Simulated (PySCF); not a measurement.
# `SCCCc1ccccc1`, C9H12S

Geometry (Å), atoms numbered from 1 in this order:
```xyz
22

S     3.0457    1.3363   -0.3422
C     2.2064    0.4880    1.0338
C     1.8899   -0.9801    0.7947
C     0.9984   -1.2558   -0.4185
C    -0.3452   -0.5844   -0.3259
C    -1.3655   -1.1335    0.4609
C    -2.5968   -0.4945    0.5865
C    -2.8299    0.7117   -0.0737
C    -1.8237    1.2695   -0.8601
C    -0.5931    0.6260   -0.9845
H     4.1536    0.5616   -0.3549
H     1.2772    1.0639    1.1728
H     2.8011    0.6135    1.9509
H     1.4007   -1.3689    1.7056
H     2.8320   -1.5457    0.6865
H     1.5195   -0.9136   -1.3260
H     0.8636   -2.3451   -0.5149
H    -1.1923   -2.0819    0.9787
H    -3.3820   -0.9426    1.2008
H    -3.7957    1.2135    0.0224
H    -1.9974    2.2131   -1.3835
H     0.1964    1.0674   -1.5993
```

Method used: quadratic response CAM-B3LYP/def2-SVPD first hyperpolarisability, Taylor convention, gas phase (PySCF). Geometry: PBE0-D3(BJ)/def2-SVP.

Task: Give the tensor of the second harmonic β(−2ω;ω,ω) at 1064 nm in the axes of these coordinates.

Result: In au, Taylor convention; rows are the first index (the induced dipole):
|  | xx | yy | zz | xy | xz | yz |
| --- | --- | --- | --- | --- | --- | --- |
| x | -53.2 | -62.7 | -11.0 | -64.1 | -2.8 | -9.6 |
| y | -65.0 | -57.5 | -4.7 | -61.1 | -9.9 | +2.0 |
| z | -2.1 | +2.7 | +36.0 | -9.6 | -10.7 | -4.8 |

Norm of βᵢ = ⅓ Σⱼ (βᵢⱼⱼ + βⱼᵢⱼ + βⱼⱼᵢ): 181.9 au, hyper-Rayleigh value 74.9 au.

The PySCF run behind this (22 atoms in its input) needed 2.3 min (wall time) on one thread of Arm Neoverse V2, with a peak memory of 1.4 GiB. The host was shared, so the time is rough.
